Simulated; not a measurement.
C₃H₉In⁻, that is InH2(nPr) with one electron more. Charge -1, multiplicity 2. Geometry PBE0-D4/def2-SVP, that of the neutral singlet; atoms count from 1.

Cartesian coordinates in Å:
```
In -0.8706 -1.9087 1.4320
H 0.0210 -2.4358 2.8307
H -2.5724 -2.2654 1.3389
C 0.1057 -0.7760 -0.1546
C -0.0181 0.7381 0.0246
C 0.6591 1.5284 -1.0878
H -0.3406 -1.0801 -1.1167
H 1.1683 -1.0700 -0.1872
H 0.4160 1.0445 0.9936
H -1.0827 1.0302 0.0723
H 0.2216 1.2843 -2.0693
H 0.5578 2.6148 -0.9361
H 1.7349 1.2955 -1.1405
```

In the def2 sets In takes a core potential; there is no spin–orbit coupling. The highest occupied level of the charge -1 doublet lies above zero (up to 1.28 eV). By energy differences its removal costs 0.21 eV (vertical, to the charge 0 singlet, at PBE0-D4/def2-TZVPD); a positive level beside a positive removal energy at the same level points to self-interaction error.

Q: Estimate the Mulliken populations from the PBE0/def2-TZVPD orbitals of the program.

A: 
```
atom  charge (e)  spin (α − β)
 In1       -0.46          1.20
  H2       -0.17         -0.07
  H3       -0.17         -0.06
  C4       -0.74         -0.04
  C5       -0.11          0.09
  C6       -0.83          0.01
  H7        0.25         -0.02
  H8        0.24         -0.01
  H9        0.22         -0.05
 H10        0.20         -0.03
 H11        0.20          0.00
 H12        0.19          0.00
 H13        0.20          0.00
```
Mulliken values and Mayer orders depend strongly on the basis. With diffuse functions, as here, like atoms can get unlike values, and bond orders can come out too low or too high.

Q: Where does the spin sit?

A: Summed by element: In 1.20, H -0.25, C 0.05, of 1 unpaired in all. Largest on single atoms: In1 1.20, C5 0.09, H2 -0.07.

Q: And the Mayer bond orders between bonded heavy atoms (over 0.3)?

A: In1–C4 0.71 (2.18 Å); C4–C5 0.91 (1.53 Å); C5–C6 0.74 (1.52 Å).
